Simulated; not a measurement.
Problem. Numerical settings for the rutherfordium ion Rf2+, [Rn] 5f14 7s2. Method: scalar-relativistic Kohn-Sham, LDA (Slater exchange, Perdew-Wang correlation), spin-unpolarised, spherical densities, finite nucleus; Fermi nuclear charge, rms radius 5.95 fm (estimated from 0.836 A^(1/3) + 0.57 fm); computed with a radial shooting solver on a logarithmic mesh with Libxc functionals. The defaults (mesh step 0.008 in ln r, mesh end at 40 bohr or more with all orbitals vanishing there, Anderson mixing 0.5 over 9 steps, residual threshold near 1e-9 with the energy settled to 1e-9 hartree or 1e-11 of itself, here a cap of 92 iterations) give E = -38441.938 hartree and 7s at -20.663 eV in 15 iterations. Run on one thread of a shared host, so times are rough (Intel(R) Xeon(R) Platinum 8488C): 0.18 s of CPU time, 0.18 s wall, 15 iterations on 2338 mesh points. One setting is changed at a time: mesh step in ln r 0.03; mesh step in ln r 0.005; mesh step in ln r 0.012; mesh end (bohr) 12; mesh end (bohr) 400; residual threshold 0.001; residual threshold 1e-16; mixing 0.01; linear mixing, mixing 0.5; linear mixing, mixing 0.8; mixing history 20; iteration cap 5. Which runs fail to converge, and which converge to a wrong energy?

Solution. Not converged within the cap: residual threshold 1e-16; linear mixing, mixing 0.8; iteration cap 5. No run marked as converged misses the energy by more than 1 mhartree.
